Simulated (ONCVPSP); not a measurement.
nobelium (No): one change to an ONCV potential, before and after

ONCVPSP 4.0.1 input, shortened (lines: element, Z, core and valence counts, functional; n l f; lmax; l rc ep ncon nbas qcut; lloc lpopt rc5 dvloc0; l nproj debl; icmod fcfact rcfact), LDA (Perdew-Wang 92), scalar-relativistic:

```
  No 102.00   13    4  -001012      upf
    1    0    2.00
    2    0    2.00
    2    1    6.00
    3    0    2.00
    3    1    6.00
    3    2   10.00
    4    0    2.00
    4    1    6.00
    4    2   10.00
    4    3   14.00
    5    0    2.00
    5    1    6.00
    5    2   10.00
    5    3   14.00
    6    0    2.00
    6    1    6.00
    7    0    2.00
    3
    0    1.80    0.00    3    7    5.20
    1    1.85    0.00    4    8    8.20
    2    1.50    0.12    4    8    7.50
    3    1.35    0.00    3    8   12.30
    4    5    1.30    0.00
    0    2    3.10
    1    2    0.90
    2    2    1.90
    3    2    3.60
    3    3.25    1.75
```

In the p channel the program set the typed energies aside and used -0.950, 0.250 Ha.

Change: s: qcut 3.

Cutoffs: the cutoffs (Ha) at which the residual kinetic energy of the hardest occupied pseudo-wave falls to 1 and 0.1 mHa per electron; they do not see the model core or the augmentation charge, which bear on the density cutoff. Errors are all-electron minus pseudo energies relative to the spin-unpolarised reference configuration.

How do hardness, ghosts and transferability respond?

The potential gets neither clearly harder nor softer (61 Ha and 68 Ha → 61 Ha and 68 Ha); both files keep a bound ghost (d); the lowest positive-energy flag moves from s at 10.2 eV to s at 5.3 eV; the number of tests with a reliable result goes from 4 to 3; the errors of the 3 common tests hardly move.

```csv
quantity,base,changed
"cutoff, loose",61 Ha,61 Ha
"cutoff, tight",68 Ha,68 Ha
loose cutoff by channel,"s 11 Ha, p 21 Ha, f 61 Ha","s 25 Ha, p 21 Ha, f 61 Ha"
bound ghosts,d,d
GHOST(+) flags under 300 eV,"s at 10.2 eV, p at 158.0 eV","s at 5.3 eV, p at 158.0 eV"
tests with a reliable result,4 of 4,3 of 4
"error for 5f14 6s2 6p6 7s1, meV [ΔE 7.16 eV]",-5.3,-5.1
"error for 5f14 6s2 6p6 7s0, meV [ΔE 20.37 eV]",-15,-16
"error for 5f14 6s2 6p6 7s0 7p1, meV [ΔE 12.07 eV]",-9.9,-11
s: phases at 1.83 bohr within 0.05 rad from the reference energy up to (Ha; the scan ends near 5),0.3,0.2
p: phases at 1.88 bohr within 0.05 rad from the reference energy up to (Ha; the scan ends near 5),3.3,3.3
d: phases at 1.52 bohr within 0.05 rad from the reference energy up to (Ha; the scan ends near 5),to the end of the scan,to the end of the scan
f: phases at 1.37 bohr within 0.05 rad from the reference energy up to (Ha; the scan ends near 5),to the end of the scan,to the end of the scan
"rms error of d²Exc/dni dnj with the model core, mHa",2.12,2.25
```

 A true bound ghost makes a file unfit for plane-wave use even where its test errors are small: the radial tests pick states by their node count and pass the ghost by.

Of two timed runs behind this, the shorter took 5.9 s of wall time and the longer 6 s, on one thread (processor not recorded).
